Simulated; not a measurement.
**Which method gave which barrier?**

Saddle point of CH7BO3, closed shell (CH₅BO₂ ([CH3][B]([OH])[OH]) + H₂O → BH₃O₃ ([OH][B]([OH])[OH]) + CH₄; bonds formed: B1–O6, C2–H5; bonds broken: B1–C2, H5–O6), PBE0-D4/def2-TZVP structure:

```tsv
atom	x (Å)	y (Å)	z (Å)
B1	-0.4372	0.0363	-0.3254
C2	0.7726	-0.4647	0.9544
O3	-0.7252	-1.0121	-1.1929
O4	-1.5189	0.6540	0.3065
H5	0.8958	0.6009	0.0349
O6	0.5192	1.1411	-0.9716
H7	1.0672	0.1944	1.7783
H8	1.6306	-1.0600	0.6339
H9	0.0334	-1.1471	1.3735
H10	-0.0095	-1.2216	-1.7931
H11	-2.3453	0.2793	-0.0039
H12	0.1173	1.9997	-0.7946
```

Program: an electronic-structure code. Basis: def2-TZVPP, with def2-QZVPP for the basis limit. Cores are frozen in the correlated methods. Extrapolation: Hartree–Fock as exp(−7.88 √X), correlation as X^−2.97. Four methods, as single points on the PBE0-D4 structures, gave these electronic barriers from the start structure: 1.595, 1.656, 2.090, 2.597 eV.

The methods were, in alphabetical order, BHLYP-D4, HF, PBE-D4, r2SCAN-D4. Which gave which? (Judge from chemistry; the calculation decides.)

The calculation gives: PBE-D4 1.595; r2SCAN-D4 1.656; BHLYP-D4 2.090; HF 2.597 eV. For comparison, CCSD(T) at an estimated basis limit (MP2 extrapolated from triple and quadruple zeta, plus CCSD(T) − MP2 in triple zeta) gives 1.933 eV.

T1 diagnostic: at most 0.012.

The step is the kind of ligand exchange by which a precursor binds to a hydroxyl group, or is hydrolysed, in atomic layer deposition of oxides.

Labels in which every atom is bracketed show which atoms are joined, not bond orders.

For scale, one of the runs: CCSD(T)/def2-TZVPP, 253 basis functions, launched by `dft run in.yaml --threads 8 --pin off --events-out ev --progress --plain --max-ram 19148MiB`. Hardware: 8 CPU threads of an Arm Neoverse V2, shared host. Wall time 96 s; peak host memory 6.1 GiB.
